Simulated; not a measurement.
Sn(NCO)H3 (CH₃NOSn). Total charge 0; triplet. Geometry r2SCAN-D4/def2-SVP, that of the neutral singlet; atoms count from 1.

```xyz
7

Sn    1.029   -0.228   -0.492
N    -0.706   -0.100    0.560
C    -1.773    0.358    0.878
O    -2.822    0.763    1.228
H     0.592   -0.292   -2.141
H     1.748   -1.668    0.064
H     1.932    1.166   -0.097
```

In the def2 sets Sn takes a core potential; there is no spin–orbit coupling. At PBE0-D4/def2-TZVP a singlet of charge 0 lies 5.96 eV below the triplet at the same geometry.

Q: Estimate the Mulliken populations from the PBE0/def2-TZVP orbitals of the program.

A: 
```json
{"atom": "Sn1", "charge (e)": "-0.05", "spin (α − β)": "0.80"}
{"atom": "N2", "charge (e)": "-0.12", "spin (α − β)": "0.57"}
{"atom": "C3", "charge (e)": "0.31", "spin (α − β)": "0.08"}
{"atom": "O4", "charge (e)": "-0.10", "spin (α − β)": "0.35"}
{"atom": "H5", "charge (e)": "0.01", "spin (α − β)": "0.17"}
{"atom": "H6", "charge (e)": "-0.02", "spin (α − β)": "-0.01"}
{"atom": "H7", "charge (e)": "-0.02", "spin (α − β)": "0.03"}
```
Mulliken values depend strongly on the basis.

Q: Where does the spin sit?

A: Summed by element: Sn 0.80, N 0.57, C 0.08, O 0.35, H 0.19, of 2 unpaired in all. Largest on single atoms: Sn1 0.80, N2 0.57, O4 0.35.

Q: And the Mayer bond orders between heavy atoms (over 0.3)?

A: Sn1–N2 0.45 (2.03 Å); N2–C3 1.89 (1.20 Å); C3–O4 1.97 (1.18 Å).
